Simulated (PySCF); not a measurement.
Isomers of C5H8BFO2 and their computed core-level spectra.

The calculation used PySCF, delta-SCF UKS SCAN, pcX-2 on the ionised atom, pcseg-1 elsewhere, spin-free X2C. Geometries: PBE0-D3(BJ)/def2-SVP; isolated species, one conformer each.

Line lists (1s up to Mg, 2p3/2 beyond; areas count atoms within a level, one atom standing for each set equivalent by bonding):
1. B 1s: 197.37 eV; C 1s: 290.59 (area 1), 291.00 (area 1), 291.46 (area 1), 292.63 (area 1), 294.75 (area 1) eV; O 1s: 538.84 (area 1), 539.04 (area 1) eV; F 1s: 692.69 eV
2. B 1s: 197.34 eV; C 1s: 289.50 (area 1), 290.43 (area 1), 290.49 (area 1), 290.72 (area 1), 292.21 (area 1) eV; O 1s: 539.28 eV; F 1s: 692.80 eV
3. B 1s: 196.77 eV; C 1s: 290.30 (area 1), 290.76 (area 1), 292.59 (area 2), 292.83 (area 1) eV; O 1s: 538.58 eV; F 1s: 692.37 eV

Structures:
A. `C=C(/C=C/F)CB(O)O`
B. `O1CCOB1[C@@H]1C[C@H]1F`
C. `C=C[C@@H]1COBO[C@H]1F`

Q: Match each list to its structure.

A: 
- 1 = C: no other candidate has these counts of sites. B 1s: 197.37 three-coordinate boron; C 1s: 290.59 terminal =CH2 carbon, 291.00 alkene CH carbon, 291.46 allylic carbon, 292.63 sp3 carbon bound to oxygen, 294.75 sp3 C–F carbon; O 1s: 538.84 boron-bound oxygen, 539.04 boron-bound oxygen; F 1s: 692.69 alkyl fluorine.
- 2 = A: no other candidate has these counts of sites. B 1s: 197.34 three-coordinate boron; C 1s: 289.50 terminal =CH2 carbon, 290.43 alkene CH carbon, 290.49 sp3 carbon bound to boron, 290.72 fully substituted alkene carbon, 292.21 vinylic C–F carbon; O 1s: 539.28 boron-bound oxygen (×2); F 1s: 692.80 vinyl fluorine.
- 3 = B: no other candidate has these counts of sites. B 1s: 196.77 three-coordinate boron; C 1s: 290.30 sp3 carbon bound to boron, 290.76 three-membered-ring carbon, 292.59 sp3 carbon bound to oxygen (×2), 292.83 sp3 C–F carbon; O 1s: 538.58 boron-bound oxygen (×2); F 1s: 692.37 alkyl fluorine.

2 of these hole states are spin-contaminated (⟨S²⟩ up to 0.91, against 0.75; counted from 0.85) and less certain.

Timing: 3 timed runs behind this (inputs of 17 atoms) needed 97 s to 2.2 min of wall time each, on one thread of Arm Neoverse V2. The hosts were shared, so the times are rough.
